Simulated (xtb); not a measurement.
xtb input (GFN2-xTB):

```bash
xtb mol.xyz --gfn 2 --ohess tight --chrg 1 --uhf 0
```
mol.xyz:
```
3

Bi     0.03782589    -0.06126029     1.24638184
I      1.07171997     1.80076916    -0.60908621
I     -1.15705302    -1.77015282    -0.61849636
```

Output:

```
           -------------------------------------------------
          |                Calculation Setup                |
           -------------------------------------------------

           -------------------------------------------------
          |                 G F N 2 - x T B                 |
           -------------------------------------------------

        Reference                      10.1021/acs.jctc.8b01176
      * Hamiltonian:
        H0-scaling (s, p, d)           1.850000    2.230000    2.230000
        zeta-weighting                 0.500000
      * Dispersion:
        s8                             2.700000
        a1                             0.520000
        a2                             5.000000
        s9                             5.000000
      * Repulsion:
        kExp                           1.500000    1.000000
        rExp                           1.000000
      * Coulomb:
        alpha                          2.000000
        third order                    shell-resolved
        anisotropic                    true
        a3                             3.000000
        a5                             4.000000
        cn-shift                       1.200000
        cn-exp                         4.000000
        max-rad                        5.000000

          ...................................................
          :                      SETUP                      :
          :.................................................:
          :  # basis functions                  24          :
          :  # atomic orbitals                  22          :
          :  # shells                            8          :
          :  # electrons                        18          :
          :  max. iterations                   250          :
          :  Hamiltonian                  GFN2-xTB          :
          :  restarted?                      false          :
          :  GBSA solvation                  false          :
          :  PC potential                    false          :
          :  electronic temp.          300.0000000     K    :
          :  accuracy                    1.0000000          :
          :  -> integral cutoff          0.2500000E+02      :
          :  -> integral neglect         0.1000000E-07      :
          :  -> SCF convergence          0.1000000E-05 Eh   :
          :  -> wf. convergence          0.1000000E-03 e    :
          :  Broyden damping             0.4000000          :
          :  net charge                          1          :
          :  unpaired electrons                  0          :
          ...................................................

 iter      E             dE          RMSdq      gap      omega  full diag
   1     -9.5344383 -0.953444E+01  0.164E+01    0.92       0.0  T
   2     -9.5047840  0.296543E-01  0.140E+01    2.78       1.0  T
   3     -9.6283065 -0.123522E+00  0.644E+00    1.06       1.0  T
   4     -9.6378120 -0.950551E-02  0.298E+00    1.17       1.0  T
   5     -9.6409714 -0.315938E-02  0.141E+00    1.18       1.0  T
   6     -9.6411061 -0.134692E-03  0.758E-01    1.16       1.0  T
[...]
molecular quadrupole (traceless):
                xx          xy          yy          xz          yz          zz
 q only:       -2.515       0.781      -1.738       0.258      -0.301       4.253
  q+dip:       -1.469      -7.825      -9.092       0.121      -0.422      10.561
   full:       -1.178      -7.533      -8.516       0.076      -0.385       9.694

           -------------------------------------------------
          |                Geometry Summary                 |
           -------------------------------------------------

      molecular mass/u    :      462.7893429
   center of mass at/Å    :       -0.0057775      -0.0175390       0.2184031
  moments of inertia/u·Å² :        0.3702281E+03   0.1035777E+04   0.1406005E+04
rotational constants/cm⁻¹ :        0.4553309E-01   0.1627535E-01   0.1198974E-01

 * 2 selected distances

     #   Z          #   Z                                           value/Å
     1  83 Bi       2  53 I                                       2.7040826 (max)
     1  83 Bi       3  53 I                                       2.7037682 (min)

 * 1 distinct bonds (by element types)

   Z      Z             #   av. dist./Å        max./Å        min./Å
  53 I   83 Bi          2     2.7039254     2.7040826     2.7037682

           -------------------------------------------------
          |               Frequency Printout                |
           -------------------------------------------------
 projected vibrational frequencies (cm⁻¹)
eigval :       -0.00    -0.00    -0.00     0.00     0.00     0.00
eigval :       66.43   227.21   232.16
 reduced masses (amu)
   1:143.60   2:164.79   3:139.11   4:169.44   5:158.18   6:154.36   7:142.66   8:160.06
   9:156.17
 IR intensities (km·mol⁻¹)
   1:  1.60   2:  2.35   3:  0.71   4:  8.55   5:  2.16   6:  2.35   7:  5.43   8:  3.18
   9:  3.89
 Raman intensities (Ä⁴*amu⁻¹)
   1:  0.00   2:  0.00   3:  0.00   4:  0.00   5:  0.00   6:  0.00   7:  0.00   8:  0.00
   9:  0.00
 output can be read by thermo (or use thermo option).
 writing <g98.out> molden fake output.
 recommended (thermochemical) frequency scaling factor: 1.0
           -------------------------------------------------
          |             Thermodynamic Functions             |
           -------------------------------------------------

c2v symmetry found (for desy threshold:  0.10E+00) used in thermo

          ...................................................
          :                      SETUP                      :
          :.................................................:
          :  # frequencies                           3      :
          :  # imaginary freq.                       0      :
          :  linear?                             false      :
          :  only rotor calc.                    false      :
          :  symmetry                              c2v      :
          :  rotational number                       2      :
          :  scaling factor                  1.0000000      :
          :  rotor cutoff                   50.0000000 cm⁻¹ :
          :  imag. cutoff                  -20.0000000 cm⁻¹ :
          :.................................................:
Note: The following floating-point exceptions are signalling: IEEE_UNDERFLOW_FLAG IEEE_DENORMAL
normal termination of xtb

    mode    ω/cm⁻¹     T·S(HO)/kcal·mol⁻¹    T·S(FR)/kcal·mol⁻¹   T·S(vib)
   ------------------------------------------------------------------------
       1     66.43    -1.26903 ( 75.71%)    -0.97229 ( 24.29%)    -1.19694
       2    227.21    -0.56676 ( 99.77%)    -0.60807 (  0.23%)    -0.56685
       3    232.16    -0.55520 ( 99.79%)    -0.60167 (  0.21%)    -0.55530
   ------------------------------------------------------------------------

   temp. (K)  partition function   enthalpy   heat capacity  entropy
                                   cal/mol     cal/K/mol   cal/K/mol   J/K/mol
 298.15  VIB   8.13                 1149.792      5.321      7.779
         ROT  0.887E+06              888.752      2.981     30.197
         INT  0.721E+07             2038.545      8.302     37.976
         TR   0.963E+28             1481.254      4.968     44.265
         TOT                        3519.7985    13.2699    82.2407   344.0950

       T/K    H(0)-H(T)+PV         H(T)/Eh          T*S/Eh         G(T)/Eh
   ------------------------------------------------------------------------
    298.15    0.560916E-02    0.680702E-02    0.390752E-01   -0.322682E-01
   ------------------------------------------------------------------------

         :::::::::::::::::::::::::::::::::::::::::::::::::::::
         ::                  THERMODYNAMIC                  ::
         :::::::::::::::::::::::::::::::::::::::::::::::::::::
         :: total free energy          -9.673132095201 Eh   ::
         ::.................................................::
         :: total energy               -9.640863922229 Eh   ::
         :: zero point energy           0.001197865872 Eh   ::
         :: G(RRHO) w/o ZPVE           -0.033466038845 Eh   ::
         :: G(RRHO) contrib.           -0.032268172973 Eh   ::
         :::::::::::::::::::::::::::::::::::::::::::::::::::::

optimized geometry written to: xtbopt.xyz

           -------------------------------------------------
          | TOTAL ENERGY               -9.640863922229 Eh   |
          | TOTAL ENTHALPY             -9.634056900373 Eh   |
          | TOTAL FREE ENERGY          -9.673132095201 Eh   |
          | GRADIENT NORM               0.000179962158 Eh/α |
          | HOMO-LUMO GAP               1.542566203629 eV   |
           -------------------------------------------------

------------------------------------------------------------------------
------------------------------------------------------------------------
 total:
 SCF:
 ANC optimizer:
 analytical hessian:
```
